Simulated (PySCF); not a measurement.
One of the candidates below gave these computed data.

All candidates are C4H12BN.

| technique | computed result |
| --- | --- |
| NMR, other nuclei | isotropic shieldings of nuclei other than C and H, by class: 116 (1 B), 212 (1 N) ppm [GIAO PBE0/pcSseg-1] |
| Valence photoelectron | vertical ionisation energy: 8.42 eV [ΔSCF wB97X-D/def2-SVPD] |
| Couplings | largest of the computed one-bond spin–spin couplings (means over like bonds): 13C–1H +166.0, 13C–1H +152.4, 13C–1H +131.5 (×3), 13C–1H +121.7 (×3), 11B–1H +103.5, 15N–1H -72.2 (×3), 13C–13C +67.6, 13C–11B +58.7 Hz [B3LYP/pcJ-1, spin–dipole term left out for some pairs] |
| 1H NMR | chemical shifts (computed TMS as zero) by class: 4.96 (1 H), 4.04 (1 H), 2.66 (3 H), 2.56 (1 H), 1.88 (3 H), -0.14 (3 H) ppm [GIAO PBE0/pcSseg-1] |
| 13C NMR | chemical shifts (computed TMS as zero) by class: 176.6 (1 C), 107.4 (1 C), 27.9 (1 C), 6.6 (1 C) ppm [GIAO PBE0/pcSseg-1] |
| UV, first state | lowest singlet excitation: 5.88 eV (211 nm, f = 0.017) [TDDFT wB97X-D/def2-SVPD] |
| Rotational structure | rotational constants A, B, C: 4.215, 2.684, 1.875 GHz [PBE0-D3(BJ)/def2-SVP] |
| Triplet | lowest triplet excitation (Tamm–Dancoff): 4.46 eV [TDA wB97X-D/def2-SVPD] |
| Polarisability | 78.7 au [wB97X-D/def2-SVPD] |
| UV, strongest line | among the 10 lowest singlet transitions: S2 at 6.79 eV (183 nm, f = 0.184) [TDDFT wB97X-D/def2-SVPD] |

The electronic properties come from PySCF, for the isolated species, density fitting. Levels stand in brackets. Isolated species at its PBE0-D3(BJ)/def2-SVP geometry (one conformer only). NMR values are class means; diastereotopic atoms form classes of their own.

Problem. Which candidate is it?
A. `[BH3-][NH2+]C1CCC1`
B. `[BH3-][N@@H+](C)C1CC1`
C. `C=C(C)[B@@H-](C)[NH3+]`
D. `CB(N)C(C)C`
E. `CNBC(C)C`

Solution. C. It is `C=C(C)[B@@H-](C)[NH3+]`. Numbering: `[CH2:1]=[C:2]([CH3:3])[B@@H-:4]([CH3:5])[NH3+:6]`. 4 carbons fall into 4 classes; from least to most shielded: fully substituted alkene carbon [C2] (176.6 ppm), terminal =CH2 carbon [C1] (107.4 ppm), allylic carbon [C3] (27.9 ppm), sp3 carbon bound to boron [C5] (6.6 ppm). Hydrogen classes from least to most shielded: 1 H on a terminal =CH2 carbon, C1 (4.96 ppm), 1 H on a terminal =CH2 carbon, C1 (4.04 ppm), 3 H on a nitrogen bonded to B and 3 H, N6 (2.66 ppm, a mean of values up to 0.5 ppm apart in this geometry), 1 H on a four-coordinate boron, B4 (2.56 ppm), 3 H on an allylic carbon, C3 (1.88 ppm), 3 H on an sp3 carbon bound to boron, C5 (-0.14 ppm, a mean of values up to 1.2 ppm apart in this geometry). The other shieldings belong to: 116 ppm, four-coordinate boron [B4]; 212 ppm, nitrogen bonded to B and 3 H [N6]. The couplings run between: +166.0 Hz, terminal =CH2 carbon [C1] and its hydrogen; +152.4 Hz, terminal =CH2 carbon [C1] and its hydrogen; +131.5 Hz, allylic carbon [C3] and its hydrogen (with 2 like pairs); +121.7 Hz, sp3 carbon bound to boron [C5] and its hydrogen (with 2 like pairs); +103.5 Hz, four-coordinate boron [B4] and its hydrogen; -72.2 Hz, nitrogen bonded to B and 3 H [N6] and its hydrogen (with 2 like pairs); +67.6 Hz, terminal =CH2 carbon [C1] and fully substituted alkene carbon [C2]; +58.7 Hz, fully substituted alkene carbon [C2] and four-coordinate boron [B4]. The first electron is taken from the HOMO, whose largest Löwdin shares are 0.37 on the terminal =CH2 carbon, 0.28 on the fully substituted alkene carbon, 0.07 on the four-coordinate boron and 0.05 on the allylic carbon. The optimised geometry has point group C1 and is an asymmetric top.

The others, at the same levels:
- `[BH3-][N@@H+](C)C1CC1` fails: its computed 13C shifts are 43.2 (1 C), 39.2 (1 C), 9.3 (1 C), 6.8 (1 C) ppm, 1H shifts are 2.47 (3 H), 2.10 (3 H), 1.94 (1 H), 1.06 (1 H), 0.93 (1 H), 0.58 (1 H), 0.50 (1 H), 0.16 (1 H) ppm and rotational constant A is 5.728 GHz (against 4.215 GHz).
- `CB(N)C(C)C` fails: its computed lowest singlet excitation is 7.36 eV (168 nm, f = 0.001) (against 5.88 eV), vertical ionisation energy is 9.85 eV (against 8.42 eV) and lowest triplet excitation (Tamm–Dancoff) is 6.83 eV (against 4.46 eV).
- `CNBC(C)C` fails: it has 3 carbon classes against 4; its computed 13C shifts are 37.1 (1 C), 19.9 (1 C), 18.8 (2 C) ppm, 1H shifts are 4.86 (1 H), 3.76 (1 H), 2.95 (3 H), 0.89 (6 H), 0.80 (1 H) ppm and rotational constant A is 6.722 GHz (against 4.215 GHz).
- `[BH3-][NH2+]C1CCC1` fails: its computed lowest singlet excitation is 7.20 eV (172 nm, f = 0.033) (against 5.88 eV), vertical ionisation energy is 10.15 eV (against 8.42 eV) and lowest triplet excitation (Tamm–Dancoff) is 7.14 eV (against 4.46 eV).

Each candidate is one conformer, not necessarily the lowest. The conformers computed, where there is a choice (atom-mapped SMILES and torsion angles):
- `[CH2:1]=[C:2]([CH3:3])[B@@H-:4]([CH3:5])[NH3+:6]`: C1–C2–B4–C5 -112°
- `[BH3-:1][N@@H+:2]([CH3:3])[CH:4]1[CH2:5][CH2:6]1`: B1–N2–C4–C5 157°
- `[CH3:1][B:2]([NH2:3])[CH:4]([CH3:5])[CH3:6]`: C1–B2–C4–C5 -63°, H–N3–B2–C1 180°, H–N3–B2–C1 0°
- `[CH3:1][NH:2][BH:3][CH:4]([CH3:5])[CH3:6]`: C1–N2–B3–C4 180°, N2–B3–C4–C5 1°
- `[BH3-:1][NH2+:2][CH:3]1[CH2:4][CH2:5][CH2:6]1`: B1–N2–C3–C4 -65°

Wall times with 18 atoms in the input: PBE0/pcSseg-1 NMR shielding (3 runs), 14 to 20 s each; PBE0-D3(BJ)/def2-SVP geometry optimisation (3 runs), 22 to 68 s each; B3LYP/pcJ-1 indirect spin-spin coupling, 48 s; TDDFT wB97X-D/def2-SVPD (3 runs), 90 s to 2.3 min each. They ran on one thread (processor not recorded). Each time covers all that its run computed.
